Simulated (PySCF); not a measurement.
Record of a relaxation.

Compound: C₄H₉NO₂.
Atom-mapped SMILES: `[CH3:1][CH2:2][CH2:3][CH2:4][N+:5](=[O:6])[O-:7]` (hydrogens: H8, H9, H10 on C1; H11, H12 on C2; H13, H14 on C3; H15, H16 on C4)
Bond orders are those of one Lewis drawing.

Method: PBE0-D3(BJ)/def2-TZVP geometry optimisation, gas phase in PySCF; density fitting, grid level 2; the optimiser is geomeTRIC in internal coordinates, started from a GFN2-xTB structure with every atom displaced at random (about 0.01 Å). 7 of its 10 geometries are shown. The frame can shift and turn from step to step; on so coarse a grid that alone can change the energy by a few meV, and forces under 0.02 eV/Å are noise.

Step 0: E = -9869.4948 eV, largest atomic force 2.693 eV/Å
```
atom  x, y, z in Å  |  force x, y, z in eV/Å
C1     -1.659    0.500    0.589   -0.855   0.995   0.206
C2     -0.844   -0.742    0.432    0.708   0.160  -0.009
C3      0.045   -0.723   -0.808    0.921   0.660   0.912
C4      1.094    0.442   -0.809   -2.650  -0.436  -0.201
N5      1.935    0.346    0.366    0.894   0.665   0.956
O6      1.909    1.279    1.154   -0.092  -0.458  -0.263
O7      2.630   -0.638    0.485   -0.123  -0.073  -0.051
H8     -2.199    0.748   -0.342    0.093  -0.082   0.292
H9     -1.066    1.388    0.865   -0.046  -0.341  -0.131
H10    -2.411    0.389    1.390    0.210   0.006  -0.301
H11    -0.242   -0.882    1.341    0.018  -0.142  -0.184
H12    -1.496   -1.601    0.358   -0.241  -0.398  -0.014
H13     0.599   -1.646   -0.854    0.247  -0.477  -0.170
H14    -0.562   -0.644   -1.694   -0.214   0.163  -0.496
H15     0.554    1.396   -0.778    0.423  -0.153   0.080
H16     1.696    0.386   -1.684    0.708  -0.088  -0.627
```

Step 2: E = -9869.6269 eV, largest atomic force 0.118 eV/Å
```
atom  x, y, z in Å  |  force x, y, z in eV/Å
C1     -1.660    0.613    0.667    0.021  -0.017   0.002
C2     -0.828   -0.654    0.547   -0.028   0.009  -0.034
C3     -0.029   -0.754   -0.746    0.061   0.006   0.037
C4      1.016    0.331   -0.915    0.063   0.061   0.053
N5      2.011    0.281    0.207   -0.013  -0.032   0.029
O6      2.145    1.269    0.893   -0.070   0.077  -0.056
O7      2.610   -0.758    0.359    0.028  -0.087  -0.045
H8     -2.372    0.696   -0.159    0.002   0.011   0.000
H9     -1.039    1.511    0.670   -0.006  -0.006   0.010
H10    -2.230    0.615    1.599   -0.012   0.001  -0.006
H11    -0.148   -0.735    1.401    0.002  -0.004   0.006
H12    -1.484   -1.528    0.604    0.001   0.005   0.011
H13     0.475   -1.722   -0.801   -0.021  -0.006  -0.008
H14    -0.698   -0.689   -1.610   -0.009  -0.001  -0.001
H15     0.604    1.337   -0.900   -0.005  -0.011  -0.003
H16     1.601    0.182   -1.824   -0.015  -0.007   0.005
```

Step 3: E = -9869.6259 eV, largest atomic force 0.194 eV/Å
```
atom  x, y, z in Å  |  force x, y, z in eV/Å
C1     -1.657    0.614    0.669   -0.013   0.032  -0.017
C2     -0.834   -0.659    0.546    0.016   0.037   0.004
C3     -0.025   -0.756   -0.741   -0.033  -0.024   0.045
C4      1.018    0.327   -0.911    0.012  -0.011  -0.003
N5      2.018    0.283    0.203   -0.110   0.098  -0.095
O6      2.132    1.287    0.869    0.128  -0.077   0.124
O7      2.634   -0.748    0.360   -0.056   0.114   0.010
H8     -2.357    0.715   -0.166    0.039  -0.001   0.032
H9     -1.028    1.508    0.693   -0.023  -0.050   0.005
H10    -2.241    0.610    1.592   -0.001  -0.002  -0.015
H11    -0.165   -0.751    1.409    0.015   0.004  -0.021
H12    -1.494   -1.528    0.591   -0.032  -0.013   0.007
H13     0.470   -1.728   -0.799    0.017  -0.017  -0.003
H14    -0.692   -0.684   -1.605   -0.031  -0.016  -0.030
H15     0.600    1.333   -0.897    0.053  -0.079   0.001
H16     1.595    0.174   -1.822    0.020   0.006  -0.043
```

Step 4: E = -9869.6284 eV, largest atomic force 0.032 eV/Å
```
atom  x, y, z in Å  |  force x, y, z in eV/Å
C1     -1.658    0.613    0.669    0.001   0.007  -0.002
C2     -0.833   -0.658    0.546    0.004   0.010   0.001
C3     -0.025   -0.757   -0.741   -0.013  -0.003   0.013
C4      1.018    0.329   -0.913    0.003   0.016   0.026
N5      2.014    0.286    0.204    0.005   0.006  -0.031
O6      2.140    1.281    0.882   -0.008  -0.019   0.002
O7      2.624   -0.748    0.354   -0.001   0.006   0.013
H8     -2.358    0.713   -0.166    0.010   0.003   0.001
H9     -1.030    1.507    0.690   -0.002  -0.006   0.007
H10    -2.241    0.611    1.592   -0.005  -0.005  -0.006
H11    -0.161   -0.748    1.407    0.007   0.000  -0.007
H12    -1.494   -1.528    0.595   -0.007  -0.003   0.004
H13     0.472   -1.728   -0.797    0.007   0.002  -0.001
H14    -0.694   -0.689   -1.606   -0.006  -0.007  -0.009
H15     0.601    1.333   -0.900   -0.001  -0.007  -0.008
H16     1.598    0.176   -1.823    0.005   0.000  -0.004
```

Step 6: E = -9869.6291 eV, largest atomic force 0.041 eV/Å
```
atom  x, y, z in Å  |  force x, y, z in eV/Å
C1     -1.647    0.617    0.671    0.002   0.002   0.006
C2     -0.833   -0.660    0.545   -0.003  -0.018   0.005
C3     -0.025   -0.762   -0.742   -0.013  -0.002  -0.024
C4      1.014    0.327   -0.915    0.000  -0.009  -0.030
N5      2.006    0.292    0.204    0.011  -0.011   0.038
O6      2.116    1.284    0.888   -0.010   0.028   0.000
O7      2.625   -0.737    0.357    0.002  -0.012  -0.024
H8     -2.333    0.734   -0.173   -0.003   0.003  -0.010
H9     -1.011    1.504    0.713    0.004   0.006   0.007
H10    -2.245    0.609    1.584   -0.005  -0.002  -0.001
H11    -0.162   -0.757    1.405    0.001  -0.002  -0.002
H12    -1.500   -1.526    0.591    0.003   0.008   0.005
H13     0.475   -1.731   -0.795    0.003   0.003   0.006
H14    -0.694   -0.700   -1.608    0.008  -0.001   0.013
H15     0.592    1.328   -0.910    0.003   0.013   0.003
H16     1.597    0.174   -1.825   -0.003  -0.005   0.009
```

Step 8: E = -9869.6298 eV, largest atomic force 0.039 eV/Å
```
atom  x, y, z in Å  |  force x, y, z in eV/Å
C1     -1.632    0.624    0.674   -0.001   0.001   0.002
C2     -0.836   -0.665    0.543   -0.001  -0.008   0.002
C3     -0.025   -0.771   -0.741    0.002   0.003  -0.010
C4      1.010    0.322   -0.920   -0.023  -0.003  -0.031
N5      1.993    0.302    0.206    0.024   0.000   0.023
O6      2.076    1.293    0.896   -0.005   0.001   0.002
O7      2.634   -0.713    0.356   -0.002   0.001  -0.007
H8     -2.287    0.774   -0.189   -0.002   0.000  -0.002
H9     -0.981    1.497    0.761    0.001   0.002  -0.001
H10    -2.260    0.603    1.567    0.000   0.000   0.000
H11    -0.169   -0.777    1.405   -0.002   0.001   0.001
H12    -1.516   -1.521    0.582    0.002   0.002  -0.001
H13     0.480   -1.738   -0.788    0.000   0.000   0.003
H14    -0.692   -0.717   -1.609    0.002   0.002   0.006
H15     0.581    1.321   -0.926    0.004   0.004   0.005
H16     1.598    0.163   -1.825    0.001  -0.006   0.007
```

Step 9: E = -9869.6299 eV, largest atomic force under 0.02 eV/Å
```
atom  x, y, z in Å  |  force x, y, z in eV/Å
C1     -1.631    0.624    0.674    0.000  -0.001  -0.001
C2     -0.837   -0.665    0.543   -0.001   0.003  -0.001
C3     -0.025   -0.772   -0.742    0.004   0.002   0.008
C4      1.010    0.322   -0.921   -0.002   0.003  -0.003
N5      1.993    0.302    0.207    0.003   0.003  -0.001
O6      2.071    1.291    0.900   -0.002  -0.006   0.002
O7      2.638   -0.711    0.353    0.000   0.003   0.000
H8     -2.283    0.777   -0.191    0.000  -0.001   0.001
H9     -0.979    1.496    0.764   -0.001  -0.001  -0.001
H10    -2.262    0.603    1.564    0.001   0.001   0.000
H11    -0.170   -0.778    1.405   -0.001   0.001   0.001
H12    -1.518   -1.520    0.581    0.000  -0.002  -0.001
H13     0.481   -1.738   -0.786   -0.002  -0.001  -0.002
H14    -0.692   -0.718   -1.609   -0.002   0.000  -0.003
H15     0.581    1.321   -0.927    0.002  -0.002   0.001
H16     1.599    0.161   -1.824    0.001  -0.003   0.000
```

**Question.** Summarise the path.

**Answer.** The energy falls by 0.1351 eV from step 0 to step 9; nine tenths of that is first reached at step 1. It rises by more than 0.2 meV at step 3. The largest force goes from 2.693 to under 0.02 eV/Å. Among the bonds C3–C4 changes most, from 1.568 to 1.516 Å; the atoms move by 0.044 Å rms after alignment.

**Question.** Follow the three bonds and two angles with the largest change from start to end.

**Answer.** 
| step | E above end (eV) | largest force (eV/Å) | C3–C4 (Å) | C4–N5 (Å) | C4–H16 (Å) | C3–C4–H15 (°) | N5–C4–H16 (°) |
| --- | --- | --- | --- | --- | --- | --- | --- |
| 0 | 0.1351 | 2.693 | 1.568 | 1.448 | 1.064 | 108.5 | 109.6 |
| 1 | 0.0094 | 0.314 | 1.523 | 1.502 | 1.094 | 114.0 | 105.1 |
| 2 | 0.0030 | 0.118 | 1.516 | 1.501 | 1.091 | 113.6 | 105.2 |
| 3 | 0.0041 | 0.194 | 1.513 | 1.498 | 1.090 | 113.3 | 105.3 |
| 4 | 0.0015 | 0.032 | 1.515 | 1.497 | 1.090 | 113.4 | 105.4 |
| 5 | 0.0013 | 0.040 | 1.516 | 1.497 | 1.091 | 113.3 | 105.4 |
| 6 | 0.0008 | 0.041 | 1.516 | 1.496 | 1.091 | 113.2 | 105.5 |
| 7 | 0.0002 | 0.063 | 1.517 | 1.494 | 1.091 | 113.1 | 105.6 |
| 8 | 0.0001 | 0.039 | 1.516 | 1.495 | 1.091 | 113.2 | 105.5 |
| 9 | 0.0000 | under 0.02 | 1.516 | 1.496 | 1.090 | 113.2 | 105.5 |

What follows is the cost of the whole optimisation. On one thread, Arm Neoverse V1 (aarch64), shared host with 32 logical CPUs at a one-minute load of 18, this took 5.7 min wall and 1.5 GiB of memory at its peak.
